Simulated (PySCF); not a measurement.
A GIAO shielding run with PySCF 2.14.0 with density-fitted response routines (density fitting, scalar relativity only through the core potential, gas phase) on fac-W(CS)3(CO)3 (SMILES [O+]#[C-]->[W](<-[C-]#[O+])(<-[C-]#[O+])(<-[C-]#[S+])(<-[C-]#[S+])<-[C-]#[S+]):

```
$ OMP_NUM_THREADS=1 python probes_run.py task.json out

{"job": {"kind": "nmr", "xc": "PBE0", "basis": {"default": "pcSseg-1", "W": "def2-TZVP"}}, "charge": 0, "multiplicity": 1}
W     -0.041169    -0.049055    -0.044094
C     -0.043327    -0.039994     1.981935
S     -0.017550     0.000824     3.528453
C      0.003447    -0.010899    -2.157429
O      0.050692     0.032855    -3.295291
C      1.984369    -0.028379    -0.004456
S      3.529441     0.021036     0.061362
C     -2.155202    -0.023548    -0.038552
O     -3.294083     0.012011    -0.013902
C     -0.024150     1.976035    -0.014510
S      0.020410     3.521556     0.041708
C     -0.011485    -2.163033    -0.027560
O      0.029236    -3.301519     0.004536
```

Hardware: 1 thread of an Intel Xeon 6975P-C, shared host. The job also computes population analyses, field gradients.

Q: How large is the calculation?

A: 122 electrons, 265 basis functions and 1463 auxiliary functions.

Q: How long does it take, and how much memory does it need?

A: 82 s of wall time, with 15 SCF cycles and 5 response iterations; peak memory 1.6 GiB. Times on a shared host scatter by some tens of per cent.

Q: And these other runs on the same molecule and hardware: GIAO shielding at B3LYP/pcSseg-1 (def2-TZVP on W)?

A: B3LYP/pcSseg-1 (def2-TZVP on W): 265 functions, 54 s.
